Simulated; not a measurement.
Abridged output of a molecular run:

```
Functional definition: HF
1391 factors; integrals over basis functions are off by at most 1.5e-3 eV
mean field evaluation 1: about -19569.8880 eV, gradient 3.4e1 eV
mean field evaluation 2: about -19570.0849 eV, gradient 3.4e1 eV
mean field evaluation 4: about -19573.3331 eV, gradient 3.4e0 eV
mean field evaluation 8: about -19573.3873 eV, gradient 2.5e-1 eV
mean field -19573.38763838 eV, -719.3087283916 hartree, gradient 2.8e-6 eV, S^2 0.000000; 0 other end points of the search recorded, 0 dependent functions left out
12 core orbitals not correlated: weight in the atoms' cores, before any rotation towards them, 1.000 or more for the frozen orbitals, at most 0.000 for the correlated occupied ones
reference -19573.38763838 eV, -719.3087283916 hartree; 12, 12 occupied and 220, 220 virtual orbitals, 1391 factors
second order -16.88975859 eV of doubles, -0.00000000 eV of singles
cycle   1  -17.80246113 eV  change   -9.1e-1 eV  update   8.7e-2
cycle   2  -18.27343042 eV  change   -4.7e-1 eV  update   2.6e-2
cycle   3  -18.33602458 eV  change   -6.3e-2 eV  update   1.0e-2
cycle   4  -18.33243004 eV  change    3.6e-3 eV  update   2.7e-3
cycle   5  -18.33192446 eV  change    5.1e-4 eV  update   1.1e-3
cycle   6  -18.33172850 eV  change    2.0e-4 eV  update   3.6e-4
cycle   7  -18.33166951 eV  change    5.9e-5 eV  update   1.4e-4
cycle   8  -18.33169263 eV  change   -2.3e-5 eV  update   4.8e-5
cycle   9  -18.33169237 eV  change    2.5e-7 eV  update   1.4e-5
perturbative correction -0.76568658 eV, -0.0281384627 hartree
Total energy: -19592.48501732 eV, -720.0105441234 hartree
```

Its atoms:

Z-matrix (Å, degrees):
```
C
Al 1 1.952
H 1 1.094 2 111.7
H 1 1.095 2 110.8 3 119.1
H 1 1.094 2 112.0 3 -121.2
C 2 1.960 1 119.5 3 140.2
S 2 2.500 1 113.8 3 87.2
H 2 1.590 1 124.3 3 -43.5
H 6 1.087 2 127.2 1 155.0
H 6 1.091 2 116.9 1 5.9
H 7 1.344 2 87.4 1 -149.3
```

Question: Which basis set was used?
A. def2-SVP
B. def2-TZVPP
C. cc-pV(D+d)Z
D. cc-pV(Q+d)Z

Answer: B. It gives 244 functions.

Question: Write the keys of the input that set method, charge and spin (a neutral closed shell needs none for the last two).

Answer: 
```yaml
correlation: {method: ccsd_t}
```

Wall times of runs on this molecule (11 atoms): CCSD(T)/def2-SVP single point, 4.4 s; CCSD(T)/def2-TZVPP single point, 8 min. They ran on 2 threads of Arm Neoverse V1. The hosts were shared with other jobs. The program was a development build.
